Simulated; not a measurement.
The numbers below are computed, except where a source is named.
Ionisation of neutral einsteinium, [Rn] 5f11 7s2, to [Rn] 5f11 7s1 as the strength of local exchange is varied. Level of theory: scalar-relativistic Kohn-Sham, Slater X-alpha exchange (alpha = 2/3 is LDA exchange), no correlation, spin-unpolarised, spherical densities, point nucleus (a radial shooting solver on a logarithmic mesh with Libxc functionals).

| alpha | E(Es) (hartree) | exchange (hartree) | IE (eV) | -e of the level emptied (eV) | <r> of it (bohr) |
|---|---|---|---|---|---|
| 0.621 | -33768.4558 | -477.8465 | 5.789 | 3.147 (7s) | 3.998 |
| 0.639 | -33782.4421 | -491.9151 | 5.880 | 3.228 (7s) | 3.978 |
| 0.667 | -33804.2107 | -513.8237 | 6.023 | 3.356 (7s) | 3.946 |
| 0.783 | -33894.5548 | -604.9000 | 6.638 | 3.914 (7s) | 3.820 |
| 0.787 | -33897.6747 | -608.0495 | 6.660 | 3.934 (7s) | 3.816 |
| 0.909 | -33992.9778 | -704.3962 | 7.345 | 4.565 (7s) | 3.692 |

NIST Atomic Spectra Database: 6.368 eV (measured). The Delta-SCF value meets it near alpha = 0.73. Spin polarisation and multiplet splitting are left out, so open shells lie too high by an amount that depends on their filling. Spin-orbit splitting is averaged out at the scalar-relativistic level.

Beside tabulated values, note that spin-unpolarised runs miss the spin-polarisation part of the exchange energy of open shells, and scalar-relativistic runs lack spin-orbit coupling.

Time and hardware: 12 timed runs behind this took 0.19 to 0.2 s of wall time each (median 0.2 s), on one thread (processor not recorded).
